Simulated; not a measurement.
**Nudged elastic band run: C3H11FSi2**

Input:

```yaml
crystal:
  periodic: [false, false, false]
  atoms:
    - { symbol: C, position_ang: [1.621511, -1.877378, -0.105923] }
    - { symbol: C, position_ang: [1.275292, -0.755863, -1.115829] }
    - { symbol: C, position_ang: [0.591133, 0.486938, -0.433232] }
    - { symbol: F, position_ang: [1.433489, 0.97263, 0.593492] }
    - { symbol: Si, position_ang: [-1.182058, 0.123646, 0.195181] }
    - { symbol: Si, position_ang: [-2.121164, 1.956186, 1.091637] }
    - { symbol: H, position_ang: [2.208353, -2.665931, -0.592603] }
    - { symbol: H, position_ang: [0.713848, -2.329705, 0.311027] }
    - { symbol: H, position_ang: [2.211841, -1.463007, 0.721173] }
    - { symbol: H, position_ang: [2.203276, -0.417305, -1.601718] }
    - { symbol: H, position_ang: [0.613991, -1.143927, -1.9049] }
    - { symbol: H, position_ang: [0.513996, 1.271864, -1.221319] }
    - { symbol: H, position_ang: [-1.142796, -0.947764, 1.155713] }
    - { symbol: H, position_ang: [-1.941694, -0.33758, -0.938454] }
    - { symbol: H, position_ang: [-2.111467, 3.048425, 0.155404] }
    - { symbol: H, position_ang: [-3.48914, 1.701223, 1.457391] }
    - { symbol: H, position_ang: [-1.41751, 2.377247, 2.273262] }
basis:
  gaussian: { orbitals: STO-3G }
hamiltonian:
  xc: cam_b3lyp
neb:
  order_check: false
  images: 5
  f_tol: 0.5
  max_iterations: 53
  final_atoms:
    - { symbol: C, position_ang: [1.19281569, -2.01934551, -0.8760304] }
    - { symbol: C, position_ang: [1.6668808, -0.6251142, -0.39660227] }
    - { symbol: C, position_ang: [0.54210306, 0.46901651, -0.5008812] }
    - { symbol: F, position_ang: [1.1134182, 1.7389554, -0.24941603] }
    - { symbol: Si, position_ang: [-0.94768972, 0.1217316, 0.65355468] }
    - { symbol: Si, position_ang: [-2.1215209, 1.99807074, 1.0364867] }
    - { symbol: H, position_ang: [2.02080332, -2.73782052, -0.83644839] }
    - { symbol: H, position_ang: [0.8294654, -1.96929664, -1.91048684] }
    - { symbol: H, position_ang: [0.38033696, -2.39886553, -0.24397316] }
    - { symbol: H, position_ang: [2.02091596, -0.69213561, 0.64314699] }
    - { symbol: H, position_ang: [2.52029146, -0.30100642, -1.01247498] }
    - { symbol: H, position_ang: [0.17777681, 0.45454241, -1.55425143] }
    - { symbol: H, position_ang: [-0.4558944, -0.4378934, 1.88645723] }
    - { symbol: H, position_ang: [-1.77533458, -0.87599419, 0.02530165] }
    - { symbol: H, position_ang: [-2.59373597, 2.57148511, -0.1954413] }
    - { symbol: H, position_ang: [-3.26786239, 1.71860346, 1.85990801] }
    - { symbol: H, position_ang: [-1.32186871, 2.98476579, 1.71145272] }
  initial_path:
    images:
      - { positions_ang: [[1.621511, -1.877378, -0.105923], [1.275292, -0.755863, -1.115829], [0.591133, 0.486938, -0.433232], [1.433489, 0.97263, 0.593492], [-1.182058, 0.123646, 0.195181], [-2.121164, 1.956186, 1.091637], [2.208353, -2.665931, -0.592603], [0.713848, -2.329705, 0.311027], [2.211841, -1.463007, 0.721173], [2.203276, -0.417305, -1.601718], [0.613991, -1.143927, -1.9049], [0.513996, 1.271864, -1.221319], [-1.142796, -0.947764, 1.155713], [-1.941694, -0.33758, -0.938454], [-2.111467, 3.048425, 0.155404], [-3.48914, 1.701223, 1.457391], [-1.41751, 2.377247, 2.273262]] }
      - { positions_ang: [[1.49757815, -1.93085042, -0.20741101], [1.35410019, -0.69935615, -1.06733511], [0.57764653, 0.496077, -0.44595276], [1.42079093, 1.11902817, 0.48546512], [-1.09376667, 0.08801245, 0.29595397], [-2.11135004, 1.95480337, 1.07256142], [2.1407538, -2.67345743, -0.64725089], [0.57181855, -2.33460834, -0.04382158], [1.87610054, -1.63764608, 0.71625253], [2.30965278, -0.38820316, -1.28007157], [0.9054079, -0.96569683, -1.95389775], [0.43023916, 1.21722773, -1.25622661], [-0.96278277, -0.8694187, 1.34843859], [-1.89365785, -0.51443506, -0.72218315], [-2.21649974, 2.92197097, 0.03864396], [-3.44599151, 1.67727327, 1.55054147], [-1.37913894, 2.53897821, 2.15659538]] }
      - { positions_ang: [[1.3736453, -1.98432285, -0.30889901], [1.43290837, -0.6428493, -1.01884121], [0.56416005, 0.50521601, -0.45867352], [1.40809286, 1.26542633, 0.37743825], [-1.00547535, 0.0523789, 0.39672694], [-2.10153609, 1.95342074, 1.05348583], [2.0731546, -2.68098385, -0.70189878], [0.4297891, -2.33951168, -0.39867017], [1.54036009, -1.81228516, 0.71133206], [2.41602955, -0.35910132, -0.95842515], [1.1968248, -0.78746667, -2.00289551], [0.34648232, 1.16259147, -1.29113422], [-0.78276953, -0.79107339, 1.54116418], [-1.84562171, -0.69129012, -0.5059123], [-2.32153247, 2.79551693, -0.07811608], [-3.40284302, 1.65332353, 1.64369193], [-1.34076788, 2.70070942, 2.03992876]] }
      - { positions_ang: [[1.24971245, -2.03779527, -0.41038702], [1.51171656, -0.58634245, -0.97034732], [0.55067358, 0.51435501, -0.47139428], [1.3953948, 1.4118245, 0.26941137], [-0.91718402, 0.01674535, 0.49749991], [-2.09172213, 1.95203811, 1.03441025], [2.00555541, -2.68851028, -0.75654668], [0.28775965, -2.34441502, -0.75351875], [1.20461963, -1.98692424, 0.70641159], [2.52240633, -0.32999948, -0.63677872], [1.4882417, -0.6092365, -2.05189326], [0.26272548, 1.1079552, -1.32604183], [-0.6027563, -0.71272809, 1.73388976], [-1.79758556, -0.86814518, -0.28964145], [-2.42656521, 2.6690629, -0.19487612], [-3.35969453, 1.6293738, 1.7368424], [-1.30239683, 2.86244064, 1.92326214]] }
      - { positions_ang: [[1.23074686, -2.03164535, -0.56560148], [1.56343798, -0.59926637, -0.77909897], [0.54781674, 0.49924218, -0.48122325], [1.3014026, 1.52086813, 0.09646891], [-0.92735259, 0.05174077, 0.54951817], [-2.10165505, 1.96738232, 1.0351024], [2.01063804, -2.70494703, -0.78318058], [0.46832823, -2.21937556, -1.13917478], [0.92985874, -2.124238, 0.38961667], [2.35524287, -0.45071152, -0.21013682], [1.83225829, -0.50649314, -1.7054205], [0.23440926, 0.89015094, -1.4021117], [-0.55380233, -0.62111653, 1.78474559], [-1.79016857, -0.87076152, -0.18466041], [-2.48228879, 2.63653697, -0.19506451], [-3.32908382, 1.65911702, 1.77786427], [-1.30888745, 2.90321569, 1.852659]] }
      - { positions_ang: [[1.21178127, -2.02549543, -0.72081594], [1.61515939, -0.61219028, -0.58785062], [0.5449599, 0.48412934, -0.49105222], [1.2074104, 1.62991176, -0.07647356], [-0.93752115, 0.08673618, 0.60153642], [-2.11158798, 1.98272653, 1.03579455], [2.01572068, -2.72138378, -0.80981448], [0.64889682, -2.0943361, -1.52483081], [0.65509785, -2.26155177, 0.07282176], [2.18807941, -0.57142356, 0.21650509], [2.17627487, -0.40374978, -1.35894774], [0.20609303, 0.67234667, -1.47818156], [-0.50484837, -0.52950496, 1.83560141], [-1.78275157, -0.87337785, -0.07967938], [-2.53801238, 2.60401104, -0.1952529], [-3.2984731, 1.68886024, 1.81888614], [-1.31537808, 2.94399074, 1.78205586]] }
      - { positions_ang: [[1.19281569, -2.01934551, -0.8760304], [1.6668808, -0.6251142, -0.39660227], [0.54210306, 0.46901651, -0.5008812], [1.1134182, 1.7389554, -0.24941603], [-0.94768972, 0.1217316, 0.65355468], [-2.1215209, 1.99807074, 1.0364867], [2.02080332, -2.73782052, -0.83644839], [0.8294654, -1.96929664, -1.91048684], [0.38033696, -2.39886553, -0.24397316], [2.02091596, -0.69213561, 0.64314699], [2.52029146, -0.30100642, -1.01247498], [0.17777681, 0.45454241, -1.55425143], [-0.4558944, -0.4378934, 1.88645723], [-1.77533458, -0.87599419, 0.02530165], [-2.59373597, 2.57148511, -0.1954413], [-3.26786239, 1.71860346, 1.85990801], [-1.32186871, 2.98476579, 1.71145272]] }
```

Run as:

```bash
$ dft run input.yaml --threads 1 --pin off --max-ram 2048MiB --backend cpu --events-out ev --progress --plain --runs-dir out
```

Output, in part (warnings, iteration lines, the closing report on the highest movable image, with atoms numbered from 0):

```
NEB end point (image 0): max|allowed force component| = 4.956e-3 eV/Å (the criterion of neb.relax_end_points is 1.000e-1)
NEB end point (image 6): max|allowed force component| = 8.751e-3 eV/Å (the criterion of neb.relax_end_points is 1.000e-1)
NEB iter   1: max|band force component| = 6.696e0 eV/Å  barrier→ = 2.0609 eV  barrier← = 2.0656 eV  Δτ_max = 0.1625 Å  (155 SCF iters)
NEB iter   2: max|band force component| = 8.742e-1 eV/Å  barrier→ = 0.1889 eV  barrier← = 0.1936 eV  Δτ_max = 0.0747 Å  (129 SCF iters)
NEB iter   3: max|band force component| = 3.434e-1 eV/Å  barrier→ = 0.1522 eV  barrier← = 0.1569 eV  CI = image 3  Δτ_max = 0.0000 Å  (244 SCF iters)
Total energy: -21498.16260009 eV, -790.0429035752 hartree
Atom 0 at     1.215579    -2.030460    -0.414857 Å, force    -0.006748     0.017656    -0.159067 eV/Å
Atom 1 at     1.536163    -0.606187    -0.940277 Å, force     0.058186    -0.118171    -0.078461 eV/Å
Atom 2 at     0.584492     0.568606    -0.473425 Å, force     0.344784     0.169755     0.208218 eV/Å
Atom 3 at     1.366361     1.488925     0.283677 Å, force    -0.160679    -0.131338    -0.150328 eV/Å
Atom 4 at    -0.963598     0.072262     0.525351 Å, force    -0.040011     0.069213     0.066414 eV/Å
Atom 5 at    -2.099319     1.932322     1.047059 Å, force    -0.127155    -0.064423    -0.124061 eV/Å
Atom 6 at     1.989894    -2.729708    -0.757604 Å, force    -0.044561     0.007865     0.003526 eV/Å
Atom 7 at     0.247287    -2.379298    -0.797266 Å, force     0.036123    -0.007570     0.042122 eV/Å
Atom 8 at     1.190617    -2.062082     0.679042 Å, force     0.004590     0.037646     0.080188 eV/Å
Atom 9 at     2.552207    -0.331938    -0.614296 Å, force    -0.012171     0.026709    -0.002576 eV/Å
Atom 10 at     1.551530    -0.634730    -2.039728 Å, force    -0.000038    -0.030785     0.015196 eV/Å
Atom 11 at     0.248392     1.095205    -1.395714 Å, force    -0.026362    -0.012533     0.024748 eV/Å
Atom 12 at    -0.576443    -0.615453     1.726650 Å, force     0.056978    -0.062399     0.002333 eV/Å
Atom 13 at    -1.757763    -0.828244    -0.265783 Å, force    -0.053423    -0.007815    -0.033248 eV/Å
Atom 14 at    -2.455861     2.646900    -0.148000 Å, force    -0.029337     0.048090    -0.006917 eV/Å
Atom 15 at    -3.309836     1.599350     1.742360 Å, force    -0.096864     0.010748     0.046368 eV/Å
Atom 16 at    -1.338800     2.814229     1.883113 Å, force     0.096688     0.047352     0.065545 eV/Å
Dipole moment:    -0.109651    -0.154265    -0.096928 e Å
```

It converged. The threshold of 0.5 eV/Å is loose, so the images may lie well off the minimum-energy path. The order of the stationary point at the top wasn't checked. Limits of this set-up: minimal basis.

Final band (atoms are numbered from 1 in the order of the input):

```json
{"image": "0", "path coordinate (Å)": "0.00", "energy (eV)": "0.000", "dihedral C1–C2–C3–Si5 (°)": "-70"}
{"image": "1", "path coordinate (Å)": "1.00", "energy (eV)": "0.031", "dihedral C1–C2–C3–Si5 (°)": "-51"}
{"image": "2", "path coordinate (Å)": "2.00", "energy (eV)": "0.094", "dihedral C1–C2–C3–Si5 (°)": "-30"}
{"image": "3", "path coordinate (Å)": "2.99", "energy (eV)": "0.152", "dihedral C1–C2–C3–Si5 (°)": "-7"}
{"image": "4", "path coordinate (Å)": "3.99", "energy (eV)": "0.124", "dihedral C1–C2–C3–Si5 (°)": "18"}
{"image": "5", "path coordinate (Å)": "4.99", "energy (eV)": "0.038", "dihedral C1–C2–C3–Si5 (°)": "43"}
{"image": "6", "path coordinate (Å)": "5.99", "energy (eV)": "-0.005", "dihedral C1–C2–C3–Si5 (°)": "65"}
```

Time of the run: 92 s on 1 thread of Arm Neoverse V2 (shared host), peak memory 0.23 GiB.
